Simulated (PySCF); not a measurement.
Cl2Pb, charge +1, doublet, geometry from GFN2-xTB (such geometries of metal compounds can be far from the true shape) (a state made from the parent by changing its charge; the spin is typed, not shown lowest) (core potentials on Pb). Base run: PBE0/def2-SV(P) (PySCF).

Input for PySCF:
```python
from pyscf import gto, scf, dft

mol = gto.M(
    atom='''
Pb    0.01015581   -0.01565948    0.63472292
Cl    0.88949124    1.05107845   -1.52042667
Cl   -0.93847809   -0.97554448   -1.54117802
''',
    basis='def2-sv(p)',
    ecp={'Pb': 'def2-sv(p)'},
    charge=1,
    spin=1,
    verbose=4,
)

mf = dft.UKS(mol)
mf.xc = 'pbe0'
mf.kernel()
```

The base run was repeated with changes; each row names its change, and settings that it needs were set with it.

| change | ΔE vs base (kcal/mol) | <S^2> | SCF cycles | outcome |
|---|---|---|---|---|
| base | 0.000 | 0.755 | 13 | converged |
| charge = 1; multiplicity = 6; reference = restricted open-shell | 242.5 | 8.750 | 16 | converged |
| charge = 2; multiplicity = 3 | 379.4 | 2.013 | 14 | converged |
| charge = 2; multiplicity = 3; reference = restricted open-shell | - | - | 50 | not converged |
| charge = 3; multiplicity = 2 | 933.0 | 0.755 | 39 | converged |
| reference = restricted open-shell | 0.98 | 0.750 | 13 | converged |
| charge = 3; multiplicity = 2; reference = restricted open-shell | 933.8 | 0.750 | 20 | converged |
| charge = 2; multiplicity = 1 | 380.8 | 0.000 | 12 | converged |
| charge = 1; multiplicity = 6 | 240.4 | 8.758 | 14 | converged |
| charge = 1; multiplicity = 4 | 102.2 | 3.759 | 16 | converged |
| charge = 0; multiplicity = 1 | -193.0 | 0.000 | 11 | converged |

Open shells are given as the SCF converged; they aren't shown to be the lowest states, and a large step between rows can be another state.

All states are at the same geometry, so the differences are vertical. Another spin state of an ion may lie lower. Anions depend strongly on diffuse functions, and one that lies above the neutral species isn't bound at this level. A row whose <S^2> is well above S(S+1) is a mixture of spin states.
